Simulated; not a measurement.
Results of a calculation; reference values are marked as such.
Pa4+, configuration [Rn] 5f1 (the NIST ground configuration).

Code: a radial shooting solver on a logarithmic mesh with Libxc functionals. Model: non-relativistic Kohn-Sham, BLYP, spin-polarised, spherical densities, point nucleus; open shells are filled with parallel spins first (spin-orbit coupling, left out, can overturn this in heavy ions); relativity is left out, which matters for an element this heavy.

Energy parts (eV):
| part | energy |
|---|---|
| total | -680542.84 |
| kinetic | 680427.53 |
| electron-nucleus | -1611066.46 |
| Hartree | 261718.67 |
| exchange-correlation | -11622.59 |

Orbitals (lengths in bohr, moments of r in powers of bohr; <r^-3> diverges for s and p1/2):
| orbital | occ. | eigenvalue (eV) | <r^-3> |
|---|---|---|---|
| 1s up | 1 | -98238.68 | - |
| 1s down | 1 | -98238.68 | - |
| 2s up | 1 | -17024.46 | - |
| 2s down | 1 | -17024.45 | - |
| 2p up | 3 | -16465.52 | 27190 |
| 2p down | 3 | -16465.52 | 27190 |
| 3s up | 1 | -4298.735 | - |
| 3s down | 1 | -4298.601 | - |
| 3p up | 3 | -4026.089 | 6136 |
| 3p down | 3 | -4025.966 | 6137 |
| 3d up | 5 | -3516.553 | 1115 |
| 3d down | 5 | -3516.463 | 1115 |
| 4s up | 1 | -1102.924 | - |
| 4s down | 1 | -1102.873 | - |
| 4p up | 3 | -977.7687 | 1571 |
| 4p down | 3 | -977.7136 | 1571 |
| 4d up | 5 | -744.6211 | 261.2 |
| 4d down | 5 | -744.5543 | 261.2 |
| 4f up | 7 | -422.3820 | 66.42 |
| 4f down | 7 | -422.2751 | 66.42 |
| 5s up | 1 | -268.9564 | - |
| 5s down | 1 | -268.4414 | - |
| 5p up | 3 | -221.0302 | 368.9 |
| 5p down | 3 | -220.4792 | 369.7 |
| 5d up | 5 | -137.6169 | 50.76 |
| 5d down | 5 | -136.9969 | 50.89 |
| 5f up | 1 | -44.7759 | 6.729 |
| 5f down | 0 | -44.1475 | 6.707 |
| 6s up | 1 | -69.3658 | - |
| 6s down | 1 | -68.9015 | - |
| 6p up | 3 | -55.1129 | 68.63 |
| 6p down | 3 | -54.7311 | 67.83 |

The highest occupied level is 5f up at -44.776 eV. Summed over all electrons, <r^2> = 50.56 bohr^2, which gives a Langevin (diamagnetic) susceptibility term of -40 x 10^-6 cm^3/mol. For comparison, the ionisation energy in NIST's Atomic Spectra Database is 44.3 eV (theoretical). In exact Kohn-Sham theory the highest level is minus the ionisation energy, but local and semilocal functionals leave it too shallow, through self-interaction and a potential that decays too fast; potentials with the right tail come closer. The spin density at the nucleus is -0.1199 e/bohr^3 (1s 0.0010, 2s -0.0452, 3s -0.1383, 4s 0.0638, 5s -0.7733, 6s 0.7722). The density falls to 0.001 e/bohr^3 at r = 3.55 bohr. The electron density at the nucleus is 5.438e+05 e/bohr^3. Spin moment in Bohr magnetons: 1.

Cost: the run behind this took 0.31 s of wall time on one thread (processor not recorded).
